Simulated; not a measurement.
Reactions of AlFH2 (`[F][AlH2]`).

Calculated with an electronic-structure code (gas phase, PBE0-D4/def2-TZVP geometries, no zero-point term in ΔE). CCSD(T)/CBS adds triple-zeta CCSD(T) − MP2 to the extrapolated MP2 energy (def2 sets, frozen cores). Small cases extrapolate CCSD(T) itself. Functionals use def2-TZVPP. B3LYP here is the variant with VWN-RPA as its local correlation; programs differ in this. No spin–orbit coupling; open shells (•) take unrestricted orbitals. Spin–orbit coupling would lower the free atoms: a little for F. Elements past krypton have def2 core potentials. Bonds to Br, Ga, Ge, Sn are less sure, by a few kJ/mol each and by 10 to 20 or more in all where they break to atoms, as the def2 sets lack core-valence functions. Scalar relativity is left out up to krypton. Each species was taken in one conformer, which may not be the lowest. Close contacts that the SMILES don't draw, and that count in the energies: H···Al 1.95 Å in `CB[NH][AlH2]`.

```tsv
reaction	B3LYP-D4 (eV)	PBE0-D4 (eV)	HF/CBS(def2) (eV)
`[F][AlH2]` + `B[CH]([SiH3])[GeH3]` → `[F][AlH][GeH3]` + `BC[SiH3]`	-0.33	-0.36	-0.35
`[F][AlH2]` + `CC1([SiH3])BC1` → `[AlH2][C]1([SiH3])BC1` + `CF`	1.90	1.84	1.96
`[F][AlH2]` + `B[C](=C)[SnH3]` → `C=[C]([AlH2])[SnH3]` + `BF`	0.58	0.54	0.61
`[F][AlH2]` + `CO[SiH](C)F` → `C[SiH](F)[O][AlH2]` + `CF`	0.22	0.23	0.14
`[F][AlH2]` + `[PH2][GaH2]` → `[F][AlH][PH2]` + `[GaH3]`	0.05	0.01	0.03
`[F][AlH2]` + `[SiH3]N[SiH2]Br` → `[AlH2][NH][SiH2]Br` + `F[SiH3]`	0.08	0.09	0.03
`[F][AlH2]` + `CBN` → `CB[NH][AlH2]` + H–F	1.25	1.08	1.46
`[F][AlH2]` + F• → `[F][AlH]`• + H–F	-2.23	-2.29	-1.23
`[F][AlH2]` + `[OH][GaH2]` → `[AlH2][O][GaH2]` + H–F	0.38	0.36	0.38
`[F][AlH2]` + `C=C(Cl)C(C)=O` → `C=[C](Cl)[AlH][F]` + `CC=O`	-0.24	-0.21	-0.32
```

Question: Give the CCSD(T)/CBS values in the same order. (Best estimate.)

Answer: the program gave: -0.23, 1.96, 0.61, 0.26, 0.05, 0.08, 1.14, -2.30, 0.36, -0.23 eV.

Largest T1 diagnostic: 0.016, for `[F][AlH]`•.

Extrapolated directly: `[F][AlH2]` + F• → `[F][AlH]`• + H–F.

Wall-clock times of runs on species here (2 to 14 atoms): PBE0-D4/def2-TZVPP single point (27 runs), 0.15 to 7.5 s each on 2 to 4 threads; B3LYP-D4/def2-TZVPP single point (27 runs), 0.25 to 12 s each on 2 to 4 threads; CCSD(T)/def2-TZVPP single point (27 runs), 0.25 s to 6.8 min each on 2 to 4 threads, plus one NVIDIA H100 GPU for one of the runs; PBE0-D4/def2-TZVP vibrational analysis (20 runs), 1.2 s to 3.4 min each on 2 to 4 threads. They ran on various AMD EPYC, Arm Neoverse and Intel Xeon processors (where recorded). Some hosts and some GPUs were shared, so the times are rough. The program was a development build.
